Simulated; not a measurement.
Program: an electronic-structure code.

Input file:

```yaml
crystal:
  periodic: [false, false, false]
  atoms:
    - { symbol: B, position_ang: [-0.071618, 1.805684, 0.171086] }
    - { symbol: "N", position_ang: [-0.010577, 0.463635, -0.122942] }
    - { symbol: C, position_ang: [0.045136, -0.755307, -0.298054] }
    - { symbol: F, position_ang: [0.05512, -1.302782, -1.53775] }
    - { symbol: S, position_ang: [0.120904, -1.978667, 0.993821] }
    - { symbol: H, position_ang: [-1.151774, 2.32525, 0.306038] }
    - { symbol: H, position_ang: [0.956156, 2.427104, 0.280868] }
    - { symbol: H, position_ang: [0.148854, -3.042017, 0.150933] }
basis:
  gaussian: { orbitals: cc-pVDZ }
hamiltonian:
  xc: b3lyp
  dispersion: d4
neb:
  order_check: false
  images: 7
  f_tol: 0.03
  max_iterations: 8
  final_atoms:
    - { symbol: B, position_ang: [-0.19706564, 2.00279028, 0.5339294] }
    - { symbol: "N", position_ang: [-0.1008368, 0.85479587, 0.0607163] }
    - { symbol: C, position_ang: [0.05279931, -0.42451683, -0.44689165] }
    - { symbol: F, position_ang: [1.24395532, -0.53126026, -1.15023551] }
    - { symbol: S, position_ang: [0.03641984, -1.630761, 0.95829734] }
    - { symbol: H, position_ang: [-0.30162285, 3.08782499, 0.97239237] }
    - { symbol: H, position_ang: [-0.75518053, -0.6841509, -1.14942132] }
    - { symbol: H, position_ang: [0.11373236, -2.73182214, 0.16521306] }
  initial_path:
    images:
      - { positions_ang: [[-0.071618, 1.805684, 0.171086], [-0.010577, 0.463635, -0.122942], [0.045136, -0.755307, -0.298054], [0.05512, -1.302782, -1.53775], [0.120904, -1.978667, 0.993821], [-1.151774, 2.32525, 0.306038], [0.956156, 2.427104, 0.280868], [0.148854, -3.042017, 0.150933]] }
      - { positions_ang: [[-0.11643591, 1.79896498, 0.11743994], [-0.03495569, 0.45937532, 0.04904729], [0.13251251, -0.69915363, -0.24192727], [0.27361284, -1.07330583, -1.50163453], [0.24232033, -2.01466722, 0.92616338], [-1.06393706, 2.41731805, 0.38079978], [0.70176963, 1.96913914, 0.0339144], [-0.04268565, -2.91477082, 0.18019701]] }
      - { positions_ang: [[-0.16125382, 1.79224597, 0.06379388], [-0.05933438, 0.45511564, 0.22103658], [0.21988902, -0.64300027, -0.18580053], [0.49210569, -0.84382965, -1.46551906], [0.36373666, -2.05066743, 0.85850576], [-0.97610011, 2.50938611, 0.45556157], [0.44738325, 1.51117429, -0.21303921], [-0.2342253, -2.78752465, 0.20946102]] }
      - { positions_ang: [[-0.20607174, 1.78552695, 0.01014782], [-0.08371307, 0.45085595, 0.39302587], [0.30726552, -0.5868469, -0.1296738], [0.71059853, -0.61435348, -1.4294036], [0.48515299, -2.08666765, 0.79084814], [-0.88826317, 2.60145416, 0.53032335], [0.19299688, 1.05320943, -0.45999281], [-0.42576495, -2.66027847, 0.23872503]] }
      - { positions_ang: [[-0.25088965, 1.77880794, -0.04349824], [-0.10809176, 0.44659627, 0.56501515], [0.39464203, -0.53069353, -0.07354707], [0.92909138, -0.38487731, -1.39328813], [0.60656932, -2.12266787, 0.72319053], [-0.80042623, 2.69352222, 0.60508513], [-0.06138949, 0.59524458, -0.70694642], [-0.6173046, -2.5330323, 0.26798903]] }
      - { positions_ang: [[-0.23743365, 1.83480352, 0.10085867], [-0.10627802, 0.54864617, 0.43894044], [0.30918135, -0.50414936, -0.16688321], [1.00780737, -0.42147304, -1.33252497], [0.46403195, -1.99969115, 0.78196723], [-0.67572538, 2.79209791, 0.69691194], [-0.23483725, 0.27539571, -0.81756514], [-0.43454536, -2.58272976, 0.24229504]] }
      - { positions_ang: [[-0.22397765, 1.89079911, 0.24521558], [-0.10446428, 0.65069607, 0.31286573], [0.22372067, -0.47760518, -0.26021936], [1.08652335, -0.45806878, -1.27176182], [0.32149458, -1.87671443, 0.84074393], [-0.55102454, 2.8906736, 0.78873875], [-0.40828501, -0.04445316, -0.92818387], [-0.25178612, -2.63242722, 0.21660105]] }
      - { positions_ang: [[-0.21052164, 1.94679469, 0.38957249], [-0.10265054, 0.75274597, 0.18679101], [0.13825999, -0.45106101, -0.3535555], [1.16523934, -0.49466452, -1.21099866], [0.17895721, -1.75373772, 0.89952063], [-0.4263237, 2.98924929, 0.88056556], [-0.58173277, -0.36430203, -1.03880259], [-0.06902688, -2.68212468, 0.19090705]] }
      - { positions_ang: [[-0.19706564, 2.00279028, 0.5339294], [-0.1008368, 0.85479587, 0.0607163], [0.05279931, -0.42451683, -0.44689165], [1.24395532, -0.53126026, -1.15023551], [0.03641984, -1.630761, 0.95829734], [-0.30162285, 3.08782499, 0.97239237], [-0.75518053, -0.6841509, -1.14942132], [0.11373236, -2.73182214, 0.16521306]] }
  spring: -5.0
```

Run as:

```bash
$ dft run input.yaml --threads 2 --pin off --max-ram 3072MiB --backend cpu --events-out ev --progress --plain --runs-dir out
```

**Question.** What does the program answer?

**Answer.** The input was rejected before any iteration.

```
Error: invalid value for `neb.spring`: must be finite and > 0; got -5 eV/Å²
```

Time and hardware: the B3LYP-D4/cc-pVDZ path search behind this (8 atoms in its input) lasted 0.02 s of wall time on 2 threads of AMD EPYC 9R45 (Zen 5). The host was shared, and the program was a development build.
